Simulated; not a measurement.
Values are calculated unless marked as measured or tabulated.
Db11+, 94 electrons, occupied as [Rn] 5f8.

Code: a radial shooting solver on a logarithmic mesh with Libxc functionals. Model: non-relativistic Kohn-Sham, r2SCAN, spin-polarised, spherical densities, point nucleus; open shells are filled with parallel spins first (spin-orbit coupling, left out, can overturn this in heavy ions); meta-GGA in the generalised Kohn-Sham scheme; relativity is left out, which matters for an element this heavy.

Energy parts (hartree):
| part | energy |
|---|---|
| total | -35092.0893 |
| kinetic | 35086.3603 |
| electron-nucleus | -82538.4332 |
| Hartree | 12893.0463 |
| exchange-correlation | -533.0627 |

Orbitals (lengths in bohr, moments of r in powers of bohr; r(90%) holds 90 % of the orbital's charge):
| orbital | occ. | eigenvalue (hartree) | r(90%) | <1/r> |
|---|---|---|---|---|
| 1s up | 1 | -4869.806 | 0.0256 | 104.4 |
| 1s down | 1 | -4869.806 | 0.0256 | 104.4 |
| 2s up | 1 | -875.3913 | 0.0917 | 24.92 |
| 2s down | 1 | -875.3869 | 0.0917 | 24.92 |
| 2p up | 3 | -850.6365 | 0.0813 | 24.95 |
| 2p down | 3 | -850.6336 | 0.0813 | 24.95 |
| 3s up | 1 | -236.7301 | 0.215 | 9.938 |
| 3s down | 1 | -236.6195 | 0.215 | 9.939 |
| 3p up | 3 | -224.2988 | 0.207 | 9.902 |
| 3p down | 3 | -224.1991 | 0.207 | 9.904 |
| 3d up | 5 | -201.0861 | 0.185 | 9.861 |
| 3d down | 5 | -201.0159 | 0.185 | 9.863 |
| 4s up | 1 | -69.88542 | 0.436 | 4.634 |
| 4s down | 1 | -69.87034 | 0.435 | 4.635 |
| 4p up | 3 | -63.85545 | 0.437 | 4.561 |
| 4p down | 3 | -63.83521 | 0.437 | 4.561 |
| 4d up | 5 | -52.56406 | 0.436 | 4.425 |
| 4d down | 5 | -52.52976 | 0.435 | 4.424 |
| 4f up | 7 | -36.78937 | 0.420 | 4.231 |
| 4f down | 7 | -36.71715 | 0.420 | 4.230 |
| 5s up | 1 | -21.76011 | 0.849 | 2.256 |
| 5s down | 1 | -21.48705 | 0.848 | 2.262 |
| 5p up | 3 | -19.17616 | 0.877 | 2.176 |
| 5p down | 3 | -18.89882 | 0.876 | 2.181 |
| 5d up | 5 | -14.51358 | 0.946 | 2.007 |
| 5d down | 5 | -14.23197 | 0.947 | 2.010 |
| 5f up | 7 | -8.64278 | 1.12 | 1.699 |
| 5f down | 1 | -8.37376 | 1.13 | 1.691 |
| 6s up | 1 | -8.12142 | 1.65 | 1.106 |
| 6s down | 1 | -8.01878 | 1.67 | 1.088 |
| 6p up | 3 | -7.16512 | 1.74 | 1.043 |
| 6p down | 3 | -7.08105 | 1.76 | 1.026 |

The highest occupied level is 6p down at -192.69 eV. Summed over all electrons, <r^2> = 30.77 bohr^2, which gives a Langevin (diamagnetic) susceptibility term of -24.4 x 10^-6 cm^3/mol.

Timing: the calculation behind this took 0.28 s on one thread (processor not recorded).
